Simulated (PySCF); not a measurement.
Members of one series of related molecules.

All values: PBE0/def2-SVPD (PySCF) at GFN2-xTB geometries, gas phase, one conformer each. Core orbitals are frozen in the response; Δα² is half the sum of the squared differences of the principal polarisabilities.

(1) Rank by HOMO energy, lowest first.
A. `C=CS[SiH2]COC`
B. `COC[SiH2]SC`
C. `COC[SiH2]S`

(2) Rank by HOMO–LUMO gap, highest first.
A. `CCS[SiH2]COC`
B. `S(C=C)[SiH2]COC`
C. `COC[SiH2]S`

(3) Rank by dipole moment, lowest first.
A. `[CH3:1][O:2][CH2:3][SiH2:4][S:5][CH3:6]` with C1–O2–C3–Si4 -75°, O2–C3–Si4–S5 -173°, C3–Si4–S5–C6 179°
B. `[CH3:1][CH2:2][S:3][SiH2:4][CH2:5][O:6][CH3:7]` with C1–C2–S3–Si4 80°, C2–S3–Si4–C5 174°, S3–Si4–C5–O6 -177°, Si4–C5–O6–C7 -179°
C. `[CH2:1]=[CH:2][S:3][SiH2:4][CH2:5][O:6][CH3:7]` with C1–C2–S3–Si4 -172°, C2–S3–Si4–C5 -54°, S3–Si4–C5–O6 72°, Si4–C5–O6–C7 179°

Answers

(1) C (-7.19 eV), B (-6.80 eV), A (-6.38 eV).

(2) C (7.37 eV), A (6.87 eV), B (6.37 eV).

(3) B (0.23 D), A (1.66 D), C (2.69 D).

All values together:

```csv
SMILES,formula,μ (D),HOMO (eV),LUMO (eV),α (Å³),Δα (Å³),electrons,α per electron (Å³)
COC[SiH2]S,C2H8OSSi,2.78,-7.19,0.18,11.67,2.71,58,0.201
C=CS[SiH2]COC,C4H10OSSi,2.69,-6.38,-0.01,15.47,6.27,72,0.215
COC[SiH2]SC,C3H10OSSi,1.66,-6.80,0.01,13.56,5.43,66,0.205
CCS[SiH2]COC,C4H12OSSi,0.23,-6.72,0.14,15.51,6.75,74,0.210
```

Conformers: `[CH3:1][O:2][CH2:3][SiH2:4][SH:5]` with C1–O2–C3–Si4 -177°, O2–C3–Si4–S5 -56°, C3–Si4–S5–H 31°; `[CH2:1]=[CH:2][S:3][SiH2:4][CH2:5][O:6][CH3:7]` with C1–C2–S3–Si4 -172°, C2–S3–Si4–C5 -54°, S3–Si4–C5–O6 72°, Si4–C5–O6–C7 179°; `[CH3:1][O:2][CH2:3][SiH2:4][S:5][CH3:6]` with C1–O2–C3–Si4 -75°, O2–C3–Si4–S5 -173°, C3–Si4–S5–C6 179°; `[CH3:1][CH2:2][S:3][SiH2:4][CH2:5][O:6][CH3:7]` with C1–C2–S3–Si4 80°, C2–S3–Si4–C5 174°, S3–Si4–C5–O6 -177°, Si4–C5–O6–C7 -179°.

Time and hardware: 4 timed runs behind this (TDDFT PBE0/def2-SVPD; inputs of 13 to 19 atoms) needed 38 to 90 s of wall time each, on one thread of Arm Neoverse N1 or Arm Neoverse V1. The hosts were shared with other jobs, which can slow a run.
